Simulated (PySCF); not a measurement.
Predicted microwave data (PySCF 2.14.0, PBE0-D3(BJ)/def2-SVP geometry optimisation, gas phase) for one isomer of C2H8N2Si:

* Rotational constants: A = 13670, B = 1675, C = 1596 MHz
* Dipole components: |μa| = 1.01 D, |μb| = 0.96 D, |μc| = 1.01 D
* Inertial defect: -22.06 u·Å²
* κ: -0.99

Task: Which candidate fits, each taken in the one conformer that was computed?
A. `[CH2:1]1[CH2:2][NH:3][SiH2:4][NH:5]1` with N5–C1–C2–N3 -40°, C1–C2–N3–Si4 31°, C2–N3–Si4–N5 -12°, N3–Si4–N5–C1 -12°
B. `[CH3:1]/[CH:2]=[N:3]/[SiH2:4][NH2:5]` with C2–N3–Si4–N5 124°, N3–Si4–N5–H -73° and 66°
C. `[CH2:1]=[CH:2][SiH:3]([NH2:4])[NH2:5]` with C1–C2–Si3–N4 -21°, C2–Si3–N4–H -46° and 170°, C2–Si3–N5–H -51° and 91°

Result: B. It is C/C=N/[SiH2]N, a near-prolate asymmetric top, point group C1. The candidates at the same level (rigid rotor, commonest isotopes):

```csv
SMILES,A (MHz),B (MHz),C (MHz),μa (D),μb (D),μc (D),Δ (u·Å²),point group,rotor
C/C=N/[SiH2]N,13670,1675,1596,1.01,0.96,1.01,-22.06,C1,near-prolate asymmetric top
C1CN[SiH2]N1,6361,4493,2874,0.81,0.00,0.00,-16.06,C2,asymmetric top
C=C[SiH](N)N,5676,2893,2288,0.11,0.05,0.50,-42.84,C1,asymmetric top
```

`C=C[SiH](N)N` has B 73 % too high; `C1CN[SiH2]N1` has B 168 % too high. No structure here is proved a minimum.

Timing: 3 timed runs behind this (PBE0-D3(BJ)/def2-SVP geometry optimisation; inputs of 13 atoms) took 21 to 39 s of wall time each, on one thread of Arm Neoverse V2 or Intel Xeon Platinum 8488C (where recorded). Some hosts were shared with other jobs, which can slow a run.
